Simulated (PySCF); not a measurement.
Members of one series of related molecules.

All values: PBE0/pcSseg-1 (PySCF) at GFN2-xTB geometries, gas phase, one conformer each.

Question: Rank by LUMO energy, lowest first.
A. `CC1=CC[P@](P)(=S)C1`
B. `C=[P@]1(P)CC=C(C)C1`
C. `CC1=CCP(P)C1`

Answer: A (-0.51 eV), B (-0.02 eV), C (0.25 eV).

Question: Rank by the lowest Hirshfeld charge on any atom, lowest value first.
A. `CC1CP(P)CC=1`
B. `CC1=CC[P@@](=O)(P)C1`
C. `C=[P@]1(P)CC=C(C)C1`
D. `P[P@@]1(CC=C(C)C1)=S`

Answer: B (-0.406 e), D (-0.334 e), C (-0.324 e), A (-0.120 e).

Question: Rank by HOMO–LUMO gap, highest first.
A. `CC1=CC[P@](P)(=S)C1`
B. `CC1=CCP(P)C1`
C. `C=[P@]1(P)CC=C(C)C1`
D. `CC1=CC[P@@](=O)(P)C1`

Answer: D (7.09 eV), B (6.56 eV), A (5.80 eV), C (5.30 eV).

All values together:

```json
{"SMILES": "CC1=CCP(P)C1", "change": "parent", "formula": "C5H10P2", "μ (D)": "1.01", "HOMO (eV)": "-6.30", "LUMO (eV)": "0.25", "lowest IAO charge (e)": "-0.446 (C)", "highest IAO charge (e)": "+0.307 (P)", "lowest Hirshfeld charge (e)": "-0.120 (C)", "highest Hirshfeld charge (e)": "+0.092 (P)"}
{"SMILES": "CC1=CC[P@@](=O)(P)C1", "change": "phosphine turned into its oxide", "formula": "C5H10OP2", "μ (D)": "3.38", "HOMO (eV)": "-7.05", "LUMO (eV)": "0.03", "lowest IAO charge (e)": "-0.901 (O)", "highest IAO charge (e)": "+1.341 (P)", "lowest Hirshfeld charge (e)": "-0.406 (O)", "highest Hirshfeld charge (e)": "+0.383 (P)"}
{"SMILES": "CC1=CC[P@](P)(=S)C1", "change": "phosphine turned into its sulfide", "formula": "C5H10P2S", "μ (D)": "3.83", "HOMO (eV)": "-6.31", "LUMO (eV)": "-0.51", "lowest IAO charge (e)": "-0.595 (S)", "highest IAO charge (e)": "+0.882 (P)", "lowest Hirshfeld charge (e)": "-0.334 (S)", "highest Hirshfeld charge (e)": "+0.294 (P)"}
{"SMILES": "C=[P@]1(P)CC=C(C)C1", "change": "phosphine turned into its methylene ylide", "formula": "C6H12P2", "μ (D)": "2.25", "HOMO (eV)": "-5.32", "LUMO (eV)": "-0.02", "lowest IAO charge (e)": "-0.895 (C)", "highest IAO charge (e)": "+0.968 (P)", "lowest Hirshfeld charge (e)": "-0.324 (C)", "highest Hirshfeld charge (e)": "+0.312 (P)"}
```

Conformers: `[CH3:1][C:2]1=[CH:3][CH2:4][P:5]([PH2:6])[CH2:7]1` with C4–P5–P6–H 88° and 180°, C2–C3–C4–P5 14°, C3–C4–P5–P6 78°, C4–P5–C7–C2 19°, C1–C2–C7–P5 166°; `[CH3:1][C:2]1=[CH:3][CH2:4][P@@:5](=[O:6])([PH2:7])[CH2:8]1` with C4–P5–P7–H -84° and -176°, C2–C3–C4–P5 -20°, C3–C4–P5–O6 151°, C4–P5–C8–C2 -27°, C1–C2–C8–P5 -160°; `[CH3:1][C:2]1=[CH:3][CH2:4][P@:5]([PH2:6])(=[S:7])[CH2:8]1` with C4–P5–P6–H -177° and -84°, C2–C3–C4–P5 13°, C3–C4–P5–P6 -124°, C4–P5–C8–C2 18°, C1–C2–C8–P5 167°; `[CH2:1]=[P@:2]1([PH2:3])[CH2:4][CH:5]=[C:6]([CH3:7])[CH2:8]1` with C1–P2–P3–H -67° and 26°, C1–P2–C4–C5 -95°, P2–C4–C5–C6 -18°, C5–C6–C8–P2 18°, C1–P2–C8–C6 115°.

Give the shifts from the parent, `CC1=CCP(P)C1`.

```json
{"SMILES": "CC1=CC[P@@](=O)(P)C1", "change in μ (D)": "+2.37", "change in HOMO (eV)": "-0.75", "change in LUMO (eV)": "-0.22"}
{"SMILES": "CC1=CC[P@](P)(=S)C1", "change in μ (D)": "+2.82", "change in HOMO (eV)": "-0.01", "change in LUMO (eV)": "-0.76"}
{"SMILES": "C=[P@]1(P)CC=C(C)C1", "change in μ (D)": "+1.24", "change in HOMO (eV)": "+0.98", "change in LUMO (eV)": "-0.27"}
```

Timing: 4 timed runs behind this (PBE0/pcSseg-1 NMR shielding; inputs of 17 to 20 atoms) took 23 s to 2.1 min of wall time each, on one thread of Arm Neoverse V2 (where recorded). Some hosts were shared with other jobs, which can slow a run.
